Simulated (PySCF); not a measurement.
2-ethynylpyridine, C7H5N.
Structure used (GFN2-xTB, normal-mode sample at 300 K), in Å, numbered top down from 1:
```
atom  x, y, z in Å
C1     3.2497    0.3605    0.5237
C2     2.0576    0.2344    0.3647
C3     0.6413    0.1395    0.2407
C4     0.1376   -1.0782   -0.0641
C5    -1.2350   -1.0891   -0.4186
C6    -1.9456    0.1211   -0.4033
C7    -1.3151    1.2791    0.0180
N8    -0.0008    1.3144    0.2703
H9     4.2574    0.5231    0.7748
H10    0.7292   -1.9785   -0.2952
H11   -1.6454   -2.0123   -0.8944
H12   -3.0125    0.2245   -0.7463
H13   -1.9640    2.1415    0.1629
```

Method: PySCF, TDDFT B3LYP/def2-SVPD, vertical, gas phase, core orbitals frozen in the response. This is a thermally displaced structure (GFN2-xTB, normal-mode sample at 300 K), isolated molecule.

Ground-to-excited transition dipoles (e·a0, same axes as the geometry; the sign carries no meaning), for the states with f of 0.002 or more among the lowest 5:

```json
{"state": "S1", "E (eV)": "4.540", "μx": "0.427", "μy": "-0.091", "μz": "0.203"}
{"state": "S2", "E (eV)": "4.859", "μx": "0.744", "μy": "-0.227", "μz": "0.003"}
{"state": "S3", "E (eV)": "4.974", "μx": "-0.216", "μy": "-0.169", "μz": "-0.010"}
{"state": "S5", "E (eV)": "5.310", "μx": "1.211", "μy": "0.253", "μz": "0.206"}
```

Work out the oscillator strengths.

f = (2/3) ΔE |μ|² with ΔE in hartree (27.2114 eV).

```tsv
state	|μ|² (au)	|μ| (D)	f
S1	0.232	1.22	0.026
S2	0.604	1.98	0.072
S3	0.075	0.70	0.009
S5	1.574	3.19	0.205
```

What angle do the transition dipoles of S1 and S5 make?

|cos θ| = |μa·μb| / (|μa| |μb|) = 0.89, so θ ≈ 27° (taken between 0 and 90°, since the signs are arbitrary).

What peak molar absorption coefficient would the strongest computed level give as a lone Gaussian band 0.5 eV wide at half height?

ε(max) = 2.175×10⁸ f / FWHM, with the width in cm⁻¹. S5: 2.175×10⁸ × 0.2048 / 4033 ≈ 11000 L mol⁻¹ cm⁻¹.

The TDDFT B3LYP/def2-SVPD run behind this (13 atoms in its input) took 32 s of wall time on one thread (processor not recorded).
